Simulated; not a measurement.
Problem. The mean radii <r> (bohr) of the occupied orbitals of an atom or ion are listed with their occupations. Method: scalar-relativistic Kohn-Sham, revPBE, spin-unpolarised, spherical densities, point nucleus; computed with a radial shooting solver on a logarithmic mesh with Libxc functionals.

| orbital | occ. | <r> |
|---|---|---|
| 1s | 2 | 0.01196 |
| 2s | 2 | 0.05020 |
| 2p | 6 | 0.04811 |
| 3s | 2 | 0.1299 |
| 3p | 6 | 0.1364 |
| 3d | 10 | 0.1247 |
| 4s | 2 | 0.2790 |
| 4p | 6 | 0.3047 |
| 4d | 10 | 0.3149 |
| 4f | 14 | 0.3047 |
| 5s | 2 | 0.5661 |
| 5p | 6 | 0.6434 |
| 5d | 10 | 0.7435 |
| 6s | 2 | 1.250 |
| 6p | 6 | 1.595 |
| 5f | 12 | 1.108 |

Name the element and its charge.

Solution. Z = 100, fermium, charge +2: Fm2+ in [Rn] 5f12. The 1s radius gives Z: for a bare nucleus <r> = (2 gamma + 1)/(2Z) with gamma = sqrt(1 - (Z/c)^2), 0.01184 bohr for Z = 100, and screening makes it slightly larger (0.01196 here). The occupations add up to 98, and the charge is Z minus that.

The run behind this took 0.28 s (wall time) on one thread (processor not recorded).
